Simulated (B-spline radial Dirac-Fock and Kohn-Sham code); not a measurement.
Calculated with a radial B-spline solver, using Dirac-Fock densities.

Q: This computed X-ray form factor belongs to an atom or ion in its tabulated ground configuration. Which?

| sin θ/λ (Å⁻¹) | f₀ |
| --- | --- |
| 0.1 | 8.998 |
| 0.25 | 8.987 |
| 0.5 | 8.947 |
| 0.7 | 8.897 |
| 0.9 | 8.830 |
| 1 | 8.791 |
| 1.2 | 8.701 |
| 1.8 | 8.346 |
| 3.5 | 6.853 |

A: Rn⁷⁷⁺, with 9 electrons in [He] 2s2 2p5. f₀ tends to the number of electrons as s goes to zero, which the first rows give only roughly, and the rate of fall reflects the nuclear charge, 86.

Q: This computed X-ray form factor belongs to an atom or ion in its tabulated ground configuration. Which?

```
sin θ/λ (Å⁻¹)      f₀
         0.35  31.386
         0.45  30.996
          1.1  26.799
          1.4  24.353
          1.8  21.111
            2  19.590
          2.5  16.214
            5   6.942
            6   5.622
```

A: Cf⁶⁶⁺, with 32 electrons in [Ar] 3d10 4s2 4p2. f₀ tends to the number of electrons as s goes to zero, which the first rows give only roughly, and the rate of fall reflects the nuclear charge, 98.

Q: This computed X-ray form factor belongs to an atom or ion in its tabulated ground configuration. Which?

| sin θ/λ (Å⁻¹) | f₀ |
| --- | --- |
| 0.1 | 53.015 |
| 0.14 | 52.104 |
| 0.16 | 51.552 |
| 0.23 | 49.190 |
| 0.27 | 47.603 |
| 0.46 | 39.110 |
| 0.65 | 31.273 |
| 1.3 | 17.515 |
| 2.2 | 10.869 |

A: Dy¹²⁺, with 54 electrons in [Kr] 4d10 4f6 5s2. f₀ tends to the number of electrons as s goes to zero, which the first rows give only roughly, and the rate of fall reflects the nuclear charge, 66.

Q: This computed X-ray form factor belongs to an atom or ion in its tabulated ground configuration. Which?

| sin θ/λ (Å⁻¹) | f₀ |
| --- | --- |
| 0.1 | 28.976 |
| 0.5 | 28.401 |
| 0.6 | 28.144 |
| 0.8 | 27.506 |
| 1.1 | 26.279 |
| 1.4 | 24.797 |
| 3 | 15.722 |
| 3.5 | 13.304 |
| 4 | 11.274 |

A: Mt⁸⁰⁺, with 29 electrons in [Ar] 3d10 4s1. f₀ tends to the number of electrons as s goes to zero, which the first rows give only roughly, and the rate of fall reflects the nuclear charge, 109.
